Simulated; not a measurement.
**Nudged elastic band run: ClFH6NO2STa**

Input file:

```yaml
crystal:
  periodic: [false, false, false]
  atoms:
    - { symbol: Ta, position_ang: [-0.649545, 0.330319, 0.579319] }
    - { symbol: Cl, position_ang: [1.746412, 0.374717, 1.024633] }
    - { symbol: "N", position_ang: [-0.825072, 0.521917, 2.536972] }
    - { symbol: H, position_ang: [-1.722129, 0.562109, 2.98766] }
    - { symbol: H, position_ang: [-0.070041, 0.573023, 3.194108] }
    - { symbol: O, position_ang: [-0.506236, -1.348734, -0.21806] }
    - { symbol: H, position_ang: [-0.016037, -2.155568, -0.322482] }
    - { symbol: O, position_ang: [-0.524086, 1.811429, -0.555431] }
    - { symbol: H, position_ang: [-0.250961, 2.661094, -0.855173] }
    - { symbol: F, position_ang: [-2.539248, 0.326962, 0.590507] }
    - { symbol: S, position_ang: [2.110025, -3.599512, -0.344309] }
    - { symbol: H, position_ang: [2.523738, -3.196302, -1.547889] }
    - { symbol: H, position_ang: [2.65868, -2.566557, 0.299843] }
basis:
  gaussian: { orbitals: def2-SVP }
hamiltonian:
  xc: hf
neb:
  order_check: false
  images: 5
  f_tol: 0.03
  max_iterations: 60
  final_atoms:
    - { symbol: Ta, position_ang: [-0.49298983, -0.07987828, 0.18403835] }
    - { symbol: Cl, position_ang: [3.74515447, -1.65550818, 0.52338816] }
    - { symbol: "N", position_ang: [-0.59562036, 0.11199187, 2.14905169] }
    - { symbol: H, position_ang: [-0.48934964, -0.61527232, 2.83130028] }
    - { symbol: H, position_ang: [-0.80672539, 0.99117054, 2.586499] }
    - { symbol: O, position_ang: [1.18980514, 0.33632725, -0.49858995] }
    - { symbol: H, position_ang: [2.11027276, 0.13219454, -0.39442204] }
    - { symbol: O, position_ang: [-1.36105763, 1.57249936, -0.02563227] }
    - { symbol: H, position_ang: [-2.04853611, 2.20799009, -0.1271705] }
    - { symbol: F, position_ang: [-1.63679526, -0.89847461, -1.08957819] }
    - { symbol: S, position_ang: [0.02860137, -2.48149714, 0.83952244] }
    - { symbol: H, position_ang: [-0.32840642, -3.07389746, -0.30245813] }
    - { symbol: H, position_ang: [2.6211469, -2.25274866, 0.69374915] }
  initial_path:
    images:
      - { positions_ang: [[-0.649545, 0.330319, 0.579319], [1.746412, 0.374717, 1.024633], [-0.825072, 0.521917, 2.536972], [-1.722129, 0.562109, 2.98766], [-0.070041, 0.573023, 3.194108], [-0.506236, -1.348734, -0.21806], [-0.016037, -2.155568, -0.322482], [-0.524086, 1.811429, -0.555431], [-0.250961, 2.661094, -0.855173], [-2.539248, 0.326962, 0.590507], [2.110025, -3.599512, -0.344309], [2.523738, -3.196302, -1.547889], [2.65868, -2.566557, 0.299843]] }
      - { positions_ang: [[-0.41546587, 0.21940433, 0.3818426], [2.11893647, 0.2294667, 0.74989635], [-0.58687002, 0.35400021, 2.40485478], [-1.28618932, 0.08942428, 2.87760747], [-0.00892422, 0.68280986, 3.02295921], [-0.26906542, -0.90638333, -0.82112237], [-0.14963412, -1.67755438, -1.01690983], [-0.65494924, 1.79675559, -0.40477636], [-0.6524339, 2.40745974, -0.32330707], [-2.007889, -0.33313605, 0.36936455], [1.66593183, -3.1515734, 0.2646539], [1.68175316, -3.24729671, -0.66924451], [2.50029965, -2.16847983, 0.53387927]] }
      - { positions_ang: [[-0.18138675, 0.10848966, 0.1843662], [2.49146095, 0.08421639, 0.47515969], [-0.34866804, 0.18608342, 2.27273757], [-0.85024964, -0.38326045, 2.76755494], [0.05219256, 0.79259671, 2.85181041], [-0.03189484, -0.46403266, -1.42418474], [-0.28323123, -1.19954076, -1.71133765], [-0.78581248, 1.78208219, -0.25412171], [-1.05390679, 2.15382547, 0.20855886], [-1.47653001, -0.99323409, 0.14822209], [1.22183865, -2.7036348, 0.87361681], [0.83976832, -3.29829143, 0.20939998], [2.3419193, -1.77040266, 0.76791555]] }
      - { positions_ang: [[0.05269238, -0.002425, -0.0131102], [2.86398542, -0.06103391, 0.20042304], [-0.11046607, 0.01816663, 2.14062035], [-0.41430996, -0.85594517, 2.65750242], [0.11330934, 0.90238357, 2.68066162], [0.20527574, -0.02168199, -2.02724711], [-0.41682835, -0.72152714, -2.40576548], [-0.91667572, 1.76740878, -0.10346707], [-1.45537969, 1.90019121, 0.74042479], [-0.94517101, -1.65333214, -0.07292036], [0.77774548, -2.25569621, 1.48257971], [-0.00221652, -3.34928614, 1.08804447], [2.18353896, -1.37232549, 1.00195182]] }
      - { positions_ang: [[-0.12920169, -0.02824276, 0.05260598], [3.15770843, -0.59252533, 0.30807808], [-0.27218417, 0.04944171, 2.1434308], [-0.43932319, -0.77572089, 2.71543504], [-0.19336891, 0.93197923, 2.64927408], [0.53345221, 0.09765442, -1.51769472], [0.42553869, -0.43695325, -1.73531767], [-1.06480302, 1.70243897, -0.07752214], [-1.65309849, 2.00279084, 0.45122636], [-1.17571243, -1.40171296, -0.4118063], [0.52803078, -2.33096319, 1.26822729], [-0.11094648, -3.25748991, 0.62454361], [2.32940827, -1.66579988, 0.8992176]] }
      - { positions_ang: [[-0.31109576, -0.05406052, 0.11832217], [3.45143145, -1.12401675, 0.41573312], [-0.43390226, 0.08071679, 2.14624125], [-0.46433642, -0.6954966, 2.77336766], [-0.50004715, 0.96157488, 2.61788654], [0.86162867, 0.21699084, -1.00814233], [1.26790572, -0.15237935, -1.06486986], [-1.21293033, 1.63746916, -0.0515772], [-1.8508173, 2.10539046, 0.16202793], [-1.40625384, -1.15009378, -0.75069225], [0.27831607, -2.40623016, 1.05387486], [-0.21967645, -3.16569369, 0.16104274], [2.47527759, -1.95927427, 0.79648337]] }
      - { positions_ang: [[-0.49298983, -0.07987828, 0.18403835], [3.74515447, -1.65550818, 0.52338816], [-0.59562036, 0.11199187, 2.14905169], [-0.48934964, -0.61527232, 2.83130028], [-0.80672539, 0.99117054, 2.586499], [1.18980514, 0.33632725, -0.49858995], [2.11027276, 0.13219454, -0.39442204], [-1.36105763, 1.57249936, -0.02563227], [-2.04853611, 2.20799009, -0.1271705], [-1.63679526, -0.89847461, -1.08957819], [0.02860137, -2.48149714, 0.83952244], [-0.32840642, -3.07389746, -0.30245813], [2.6211469, -2.25274866, 0.69374915]] }
```

Launched with:

```bash
$ dft run input.yaml --threads 4 --pin off --max-ram 5120MiB --backend cpu --events-out ev --progress --plain --runs-dir out
```

Output, in part (warnings, iteration lines):

```
NEB end point (image 0): max|allowed force component| = 2.110e-2 eV/Å (the criterion of neb.relax_end_points is 1.000e-2)
NEB end point (image 6): max|allowed force component| = 1.547e-2 eV/Å (the criterion of neb.relax_end_points is 1.000e-2)
NEB iter   1: max|band force component| = 8.254e1 eV/Å  barrier→ = 18.4049 eV  barrier← = 17.5122 eV  Δτ_max = 0.2000 Å  (301 SCF iters)
NEB iter   2: max|band force component| = 1.345e1 eV/Å  barrier→ = 4.5481 eV  barrier← = 3.6554 eV  Δτ_max = 0.2000 Å  (214 SCF iters)
NEB iter   3: max|band force component| = 6.691e0 eV/Å  barrier→ = 3.2403 eV  barrier← = 2.3475 eV  Δτ_max = 0.2000 Å  (214 SCF iters)
NEB iter   4: max|band force component| = 3.508e0 eV/Å  barrier→ = 2.4394 eV  barrier← = 1.5467 eV  Δτ_max = 0.2000 Å  (220 SCF iters)
NEB iter   5: max|band force component| = 2.883e0 eV/Å  barrier→ = 2.1180 eV  barrier← = 1.2253 eV  Δτ_max = 0.1981 Å  (211 SCF iters)
NEB iter   6: max|band force component| = 2.182e0 eV/Å  barrier→ = 2.0162 eV  barrier← = 1.1234 eV  Δτ_max = 0.2000 Å  (202 SCF iters)
NEB iter   7: max|band force component| = 8.057e0 eV/Å  barrier→ = 3.5970 eV  barrier← = 2.7042 eV  Δτ_max = 0.1009 Å  (202 SCF iters)
NEB iter   8: max|band force component| = 2.548e0 eV/Å  barrier→ = 2.2680 eV  barrier← = 1.3753 eV  Δτ_max = 0.2000 Å  (202 SCF iters)
NEB iter   9: max|band force component| = 1.389e0 eV/Å  barrier→ = 1.8465 eV  barrier← = 0.9537 eV  Δτ_max = 0.2000 Å  (200 SCF iters)
NEB iter  10: max|band force component| = 1.810e0 eV/Å  barrier→ = 1.6806 eV  barrier← = 0.7878 eV  Δτ_max = 0.1015 Å  (199 SCF iters)
NEB iter  11: max|band force component| = 1.468e0 eV/Å  barrier→ = 1.5973 eV  barrier← = 0.7046 eV  Δτ_max = 0.1001 Å  (195 SCF iters)
NEB iter  12: max|band force component| = 9.395e-1 eV/Å  barrier→ = 1.4562 eV  barrier← = 0.5635 eV  Δτ_max = 0.1017 Å  (200 SCF iters)
NEB iter  13: max|band force component| = 7.156e-1 eV/Å  barrier→ = 1.3621 eV  barrier← = 0.4693 eV  Δτ_max = 0.1032 Å  (197 SCF iters)
NEB iter  14: max|band force component| = 8.838e-1 eV/Å  barrier→ = 1.3188 eV  barrier← = 0.4260 eV  Δτ_max = 0.0503 Å  (198 SCF iters)
NEB iter  15: max|band force component| = 5.907e-1 eV/Å  barrier→ = 1.2949 eV  barrier← = 0.4022 eV  Δτ_max = 0.0502 Å  (200 SCF iters)
NEB iter  16: max|band force component| = 4.130e-1 eV/Å  barrier→ = 1.2797 eV  barrier← = 0.3870 eV  CI = image 4  Δτ_max = 0.0503 Å  (198 SCF iters)
NEB iter  17: max|band force component| = 5.289e-1 eV/Å  barrier→ = 1.2908 eV  barrier← = 0.3980 eV  CI = image 4  Δτ_max = 0.0251 Å  (199 SCF iters)
NEB iter  18: max|band force component| = 5.899e-1 eV/Å  barrier→ = 1.2955 eV  barrier← = 0.4028 eV  CI = image 4  Δτ_max = 0.0250 Å  (201 SCF iters)
NEB iter  19: max|band force component| = 5.980e-1 eV/Å  barrier→ = 1.2995 eV  barrier← = 0.4068 eV  CI = image 4  Δτ_max = 0.0501 Å  (199 SCF iters)
NEB iter  20: max|band force component| = 5.757e-1 eV/Å  barrier→ = 1.3013 eV  barrier← = 0.4085 eV  CI = image 4  Δτ_max = 0.1008 Å  (200 SCF iters)
NEB iter  21: max|band force component| = 6.676e-1 eV/Å  barrier→ = 1.3205 eV  barrier← = 0.4278 eV  CI = image 4  Δτ_max = 0.0500 Å  (199 SCF iters)
NEB iter  22: max|band force component| = 6.086e-1 eV/Å  barrier→ = 1.3225 eV  barrier← = 0.4298 eV  CI = image 4  Δτ_max = 0.1013 Å  (201 SCF iters)
NEB iter  23: max|band force component| = 6.247e-1 eV/Å  barrier→ = 1.3565 eV  barrier← = 0.4637 eV  CI = image 4  Δτ_max = 0.1006 Å  (198 SCF iters)
NEB iter  24: max|band force component| = 7.993e-1 eV/Å  barrier→ = 1.3974 eV  barrier← = 0.5047 eV  CI = image 4  Δτ_max = 0.0500 Å  (198 SCF iters)
NEB iter  25: max|band force component| = 9.314e-1 eV/Å  barrier→ = 1.4336 eV  barrier← = 0.5408 eV  CI = image 4  Δτ_max = 0.1010 Å  (203 SCF iters)
NEB iter  26: max|band force component| = 1.152e0 eV/Å  barrier→ = 1.4999 eV  barrier← = 0.6072 eV  CI = image 4  Δτ_max = 0.2000 Å  (199 SCF iters)
NEB iter  27: max|band force component| = 1.533e0 eV/Å  barrier→ = 1.6178 eV  barrier← = 0.7251 eV  CI = image 4  Δτ_max = 0.2000 Å  (197 SCF iters)
NEB iter  28: max|band force component| = 1.791e0 eV/Å  barrier→ = 1.7078 eV  barrier← = 0.8151 eV  CI = image 4  Δτ_max = 0.2000 Å  (205 SCF iters)
NEB iter  29: max|band force component| = 1.965e0 eV/Å  barrier→ = 1.8530 eV  barrier← = 0.9603 eV  CI = image 4  Δτ_max = 0.2000 Å  (204 SCF iters)
NEB iter  30: max|band force component| = 2.168e0 eV/Å  barrier→ = 1.9542 eV  barrier← = 1.0615 eV  CI = image 4  Δτ_max = 0.1998 Å  (199 SCF iters)
NEB iter  31: max|band force component| = 2.397e0 eV/Å  barrier→ = 2.0500 eV  barrier← = 1.1572 eV  CI = image 4  Δτ_max = 0.1993 Å  (204 SCF iters)
NEB iter  32: max|band force component| = 2.431e0 eV/Å  barrier→ = 2.0986 eV  barrier← = 1.2059 eV  CI = image 4  Δτ_max = 0.1996 Å  (202 SCF iters)
NEB iter  33: max|band force component| = 2.512e0 eV/Å  barrier→ = 2.1850 eV  barrier← = 1.2922 eV  CI = image 4  Δτ_max = 0.2000 Å  (200 SCF iters)
NEB iter  34: max|band force component| = 2.610e0 eV/Å  barrier→ = 2.3204 eV  barrier← = 1.4277 eV  CI = image 4  Δτ_max = 0.2000 Å  (201 SCF iters)
NEB iter  35: max|band force component| = 2.760e0 eV/Å  barrier→ = 2.4328 eV  barrier← = 1.5400 eV  CI = image 4  Δτ_max = 0.2000 Å  (204 SCF iters)
NEB iter  36: max|band force component| = 2.932e0 eV/Å  barrier→ = 2.4951 eV  barrier← = 1.6023 eV  CI = image 4  Δτ_max = 0.1995 Å  (205 SCF iters)
NEB iter  37: max|band force component| = 3.088e0 eV/Å  barrier→ = 2.5743 eV  barrier← = 1.6815 eV  CI = image 4  Δτ_max = 0.1995 Å  (202 SCF iters)
NEB iter  38: max|band force component| = 3.233e0 eV/Å  barrier→ = 2.6511 eV  barrier← = 1.7583 eV  CI = image 4  Δτ_max = 0.2000 Å  (203 SCF iters)
NEB iter  39: max|band force component| = 3.400e0 eV/Å  barrier→ = 2.6875 eV  barrier← = 1.7947 eV  CI = image 4  Δτ_max = 0.2000 Å  (205 SCF iters)
NEB iter  40: max|band force component| = 3.522e0 eV/Å  barrier→ = 2.6575 eV  barrier← = 1.7647 eV  CI = image 4  Δτ_max = 0.2000 Å  (202 SCF iters)
NEB iter  41: max|band force component| = 3.346e0 eV/Å  barrier→ = 2.6113 eV  barrier← = 1.7186 eV  CI = image 4  Δτ_max = 0.2000 Å  (203 SCF iters)
NEB iter  42: max|band force component| = 3.513e0 eV/Å  barrier→ = 2.4849 eV  barrier← = 1.5922 eV  CI = image 4  Δτ_max = 0.2000 Å  (202 SCF iters)
NEB iter  43: max|band force component| = 3.408e0 eV/Å  barrier→ = 2.4468 eV  barrier← = 1.5541 eV  CI = image 4  Δτ_max = 0.2000 Å  (203 SCF iters)
NEB iter  44: max|band force component| = 3.004e0 eV/Å  barrier→ = 2.7279 eV  barrier← = 1.8351 eV  CI = image 4  Δτ_max = 0.2000 Å  (199 SCF iters)
NEB iter  45: max|band force component| = 2.877e0 eV/Å  barrier→ = 2.8432 eV  barrier← = 1.9504 eV  CI = image 4  Δτ_max = 0.1993 Å  (206 SCF iters)
NEB iter  46: max|band force component| = 3.037e0 eV/Å  barrier→ = 2.5023 eV  barrier← = 1.6095 eV  CI = image 4  Δτ_max = 0.2000 Å  (202 SCF iters)
NEB iter  47: max|band force component| = 2.915e0 eV/Å  barrier→ = 2.4146 eV  barrier← = 1.5218 eV  CI = image 4  Δτ_max = 0.1995 Å  (205 SCF iters)
NEB iter  48: max|band force component| = 2.898e0 eV/Å  barrier→ = 2.2533 eV  barrier← = 1.3606 eV  CI = image 4  Δτ_max = 0.1981 Å  (203 SCF iters)
NEB iter  49: max|band force component| = 2.818e0 eV/Å  barrier→ = 2.1725 eV  barrier← = 1.2798 eV  CI = image 4  Δτ_max = 0.1991 Å  (198 SCF iters)
NEB iter  50: max|band force component| = 2.649e0 eV/Å  barrier→ = 2.1122 eV  barrier← = 1.2195 eV  CI = image 4  Δτ_max = 0.1990 Å  (202 SCF iters)
NEB iter  51: max|band force component| = 2.624e0 eV/Å  barrier→ = 2.1162 eV  barrier← = 1.2234 eV  CI = image 4  Δτ_max = 0.1992 Å  (202 SCF iters)
NEB iter  52: max|band force component| = 2.789e0 eV/Å  barrier→ = 2.1344 eV  barrier← = 1.2416 eV  CI = image 4  Δτ_max = 0.1993 Å  (201 SCF iters)
NEB iter  53: max|band force component| = 3.002e0 eV/Å  barrier→ = 2.1736 eV  barrier← = 1.2809 eV  CI = image 4  Δτ_max = 0.1993 Å  (203 SCF iters)
NEB iter  54: max|band force component| = 3.220e0 eV/Å  barrier→ = 2.2295 eV  barrier← = 1.3368 eV  CI = image 4  Δτ_max = 0.1998 Å  (201 SCF iters)
NEB iter  55: max|band force component| = 3.432e0 eV/Å  barrier→ = 2.2855 eV  barrier← = 1.3928 eV  CI = image 4  Δτ_max = 0.1996 Å  (202 SCF iters)
NEB iter  56: max|band force component| = 3.624e0 eV/Å  barrier→ = 2.3378 eV  barrier← = 1.4450 eV  CI = image 4  Δτ_max = 0.2000 Å  (199 SCF iters)
NEB iter  57: max|band force component| = 3.776e0 eV/Å  barrier→ = 2.3958 eV  barrier← = 1.5031 eV  CI = image 4  Δτ_max = 0.2000 Å  (205 SCF iters)
NEB iter  58: max|band force component| = 3.818e0 eV/Å  barrier→ = 2.4546 eV  barrier← = 1.5619 eV  CI = image 4  Δτ_max = 0.2000 Å  (206 SCF iters)
NEB iter  59: max|band force component| = 3.909e0 eV/Å  barrier→ = 2.4962 eV  barrier← = 1.6035 eV  CI = image 4  Δτ_max = 0.2000 Å  (205 SCF iters)
NEB iter  60: max|band force component| = 4.049e0 eV/Å  barrier→ = 2.5756 eV  barrier← = 1.6829 eV  CI = image 4  Δτ_max = 0.1970 Å  (202 SCF iters)
Error: NEB band did not converge after 60 iterations: max|band force component| = 4.05e0 eV/Å (threshold 3.0e-2); raise `neb.max_iterations` in a new run, which can start from the last band evaluated (`neb.initial_path`, with `crystal.atoms` and `neb.final_atoms` set to its first and last images), …
```

The run ended unconverged. The band didn't meet its force threshold, so its energies are provisional: the largest band force was still 4.05 eV/Å, and over the last iterations the top moved between 2.45 and 2.58 eV. Neighbouring images lie up to 5.6 Å apart, so the band is torn or far too coarse. The orbitals stay closed-shell, which can raise the energy where a bond breaks towards radicals; this wasn't checked here.

Final band (atoms are numbered from 1 in the order of the input):

```json
{"image": "0", "path coordinate (Å)": "0.00", "energy (kcal/mol)": "0.0", "Ta1–Cl2 (Å)": "2.44", "S11–H13 (Å)": "1.34", "Ta1–S11 (Å)": "4.89"}
{"image": "1", "path coordinate (Å)": "4.65", "energy (kcal/mol)": "6.0", "Ta1–Cl2 (Å)": "2.41", "S11–H13 (Å)": "1.34", "Ta1–S11 (Å)": "4.74"}
{"image": "2", "path coordinate (Å)": "9.30", "energy (kcal/mol)": "13.3", "Ta1–Cl2 (Å)": "2.40", "S11–H13 (Å)": "1.33", "Ta1–S11 (Å)": "3.69"}
{"image": "3", "path coordinate (Å)": "13.95", "energy (kcal/mol)": "18.8", "Ta1–Cl2 (Å)": "2.40", "S11–H13 (Å)": "1.32", "Ta1–S11 (Å)": "3.40"}
{"image": "4", "path coordinate (Å)": "18.59", "energy (kcal/mol)": "59.4", "Ta1–Cl2 (Å)": "4.52", "S11–H13 (Å)": "3.88", "Ta1–S11 (Å)": "2.47"}
{"image": "5", "path coordinate (Å)": "24.18", "energy (kcal/mol)": "22.9", "Ta1–Cl2 (Å)": "5.18", "S11–H13 (Å)": "2.72", "Ta1–S11 (Å)": "2.53"}
{"image": "6", "path coordinate (Å)": "29.76", "energy (kcal/mol)": "20.6", "Ta1–Cl2 (Å)": "4.53", "S11–H13 (Å)": "2.61", "Ta1–S11 (Å)": "2.54"}
```

Time of the run: 9.3 min on 4 threads of Arm Neoverse V2, with other jobs on the host, peak memory 0.5 GiB.
